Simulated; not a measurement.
Values are calculated unless marked as measured or tabulated.
The bohrium ion Bh4+, configuration [Rn] 5f14 6d3 (the NIST ground configuration).

Level of theory: scalar-relativistic Kohn-Sham, PBEsol, spin-unpolarised, spherical densities, finite nucleus; Fermi nuclear charge, rms radius 5.97 fm (estimated from 0.836 A^(1/3) + 0.57 fm) (a radial shooting solver on a logarithmic mesh with Libxc functionals).

Energy parts (hartree):
part                        energy
total                  -41467.1659
kinetic                 52878.9653
electron-nucleus      -108571.9659
Hartree                 14840.5355
exchange-correlation     -614.7007

Orbitals (lengths in bohr, moments of r in powers of bohr; <r^-3> diverges for s and p1/2):
orbital  occ.  eigenvalue (hartree)  <r^-3>   <1/r>
1s          2             -6242.015       -   166.8
2s          2             -1243.921       -   39.40
2p          6             -964.6621   93200   29.46
3s          2             -329.9800       -   14.21
3p          6             -254.9104   24040   11.50
3d         10             -204.7054    2257   10.43
4s          2             -92.65946       -   6.228
4p          6             -68.31188    6829   5.190
4d         10             -49.18749   600.4   4.661
4f         14             -30.74657   140.4   4.313
5s          2             -23.88401       -   2.928
5p          6             -15.89198    1876   2.434
5d         10              -9.09801   142.3   2.064
5f         14              -2.87210   21.66   1.580
6s          2              -5.12364       -   1.285
6p          6              -3.12344   333.8  0.9953
6d          3              -1.55362   15.38  0.6977

The highest occupied level is 6d at -42.276 eV. Summed over all electrons, <r^2> = 46.93 bohr^2, which gives a Langevin (diamagnetic) susceptibility term of -37.2 x 10^-6 cm^3/mol.

The run behind this took 0.2 s of wall time on one thread (processor not recorded).
